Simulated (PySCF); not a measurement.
HS2, doublet, geometry from GFN2-xTB; MP2/def2-SV(P) (PySCF).

A correct input:

Here is a job for PySCF.
```python
from pyscf import gto, scf, mp

mol = gto.Mole()
mol.atom = '''
    S     0.91067831   -0.45184823   -0.02081956
    S    -0.80573747    0.48637639    0.01910795
    H    -1.67905351   -0.55245053    0.02738580
'''
mol.basis = 'def2-sv(p)'
mol.spin = 1
mol.verbose = 4
mol.build()

mf = scf.UHF(mol)
mf.kernel()

pt = mp.MP2(mf)
pt.kernel()
print('E(MP2) = %.10f' % pt.e_tot)
```

It converges to -795.61657 Eh.

Edit:
```diff
 mol.spin = 1
+mol.max_memory = 4
 mol.build()
```

Question: What happens when this is run?

Answer: max_memory was typed in GB, but PySCF reads MB. The program accepts it and gives the same energy as the correct input, -795.61657 Eh, so here the slip does no harm.

Edit:
```diff
 mf = scf.UHF(mol)
-mf.kernel()
+mf.kernel
+print('E =', mf.e_tot)
```

Question: What happens when this is run?

Answer: mf.kernel was named but not called. The script prints E = 0, as no SCF has run by then; the correlated step runs the SCF itself and ends at -795.61657 Eh, so the printed SCF energy alone is wrong.

Edit:
```diff
 mol.basis = 'def2-sv(p)'
-mol.spin = 1
 mol.build()
```

Question: What does the program do after this edit?

Answer: spin was left out for an open shell. The program stops before any SCF cycle: `RuntimeError: Electron number 33 and spin 0 are not consistent`.

Edit:
```diff
 mol.atom = '''
-    S     0.91067831   -0.45184823   -0.02081956
-    S    -0.80573747    0.48637639    0.01910795
-    H    -1.67905351   -0.55245053    0.02738580
+S     1.72093259   -0.85386940   -0.03934327
+S    -1.52262315    0.91911817    0.03610879
+H    -3.17295128   -1.04398020    0.05175166
 '''
```

Question: Predict the outcome of the edited job.

Answer: Coordinates in bohr were typed where the program reads ångström. The run ends without an error, but with the wrong result: -795.34681 Eh against -795.61657 Eh for the correct input (169.3 kcal/mol). Signs: nuclear repulsion 41.67 Eh in place of 78.75 Eh; MP2 correlation energy -0.3288 Eh in place of -0.2491 Eh.
